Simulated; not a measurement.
Cost and result up the ladder for mer-MoCl3(py)3 (C15H15Cl3MoN3) (37 atoms). Total charge 0; quartet. Geometry: PBE-D4/def2-SVP.

Cartesian coordinates in Å:
```
C -1.565 -1.276 -0.725
C -2.708 -1.430 -1.513
C -3.213 -0.323 -2.215
C -2.537 0.902 -2.102
C -1.389 0.979 -1.310
C 1.764 -1.754 -1.730
C 2.280 -2.875 -2.385
C 2.787 -3.938 -1.622
C 2.758 -3.833 -0.224
C 2.221 -2.686 0.365
C -1.231 1.807 2.099
C -1.813 2.921 2.709
C -1.075 4.110 2.803
C 0.227 4.135 2.280
C 0.743 2.986 1.676
Cl 1.797 1.521 -1.117
Cl -0.207 -1.361 2.211
Cl 2.848 0.288 1.963
Mo 0.902 0.091 0.621
N -0.905 -0.091 -0.623
N 1.726 -1.661 -0.377
N 0.023 1.837 1.582
H -1.160 -2.098 -0.117
H -3.199 -2.412 -1.563
H -4.116 -0.414 -2.837
H -2.886 1.800 -2.631
H -0.795 1.901 -1.229
H 1.393 -0.874 -2.278
H 2.289 -2.902 -3.484
H 3.203 -4.832 -2.111
H 3.152 -4.634 0.419
H 2.168 -2.553 1.455
H -1.748 0.836 2.035
H -2.832 2.845 3.113
H -1.505 5.003 3.282
H 0.850 5.038 2.336
H 1.754 2.950 1.244
```

The program on 4 threads of AMD EPYC 7R13 on a shared host and a share (37 GiB) of an NVIDIA H100 80GB HBM3. Times are rough, and most runs start from the orbitals of an earlier one. PBE0-D4/def2-TZVP serves as the yardstick here, not as an exact answer. Differences are given only for rows in sets of like size (and for xTB, whose basis is part of the method), since another set adds its own error. Binding counts from free atoms at the same level (C triplet, Cl doublet, Mo septet, N quartet, H doublet; other spins of the atoms weren't run), without zero-point energy or a counterpoise term.

In the def2 sets Mo takes a core potential; there is no spin–orbit coupling. Single mean-field runs in def2-SVP, def2-TZVP are fitted with def2-universal-jkfit. No other spin state of charge 0 was run.

Run but left out: HF/STO-3G, MP2/def2-SVP (⟨S²⟩ 5.31 to 6.73, where a pure state has 3.75).

```csv
level,functions,wall time,binding energy per atom (eV),difference from PBE0-D4/def2-TZVP (eV)
PBE0-D4/def2-SVP,412,3.9 s,4.94,–
PBE-D4/def2-SVP,412,5.5 s,5.07,–
revPBE-D4/def2-TZVP,799,6.5 s,4.86,0.00
PBE0-D4/def2-TZVP,799,8.5 s,4.86,0.00
r2SCAN-D4/def2-TZVP,799,12 s,4.82,-0.04
PBE-D4/def2-TZVP (with forces),799,13 s,4.99,0.13
```
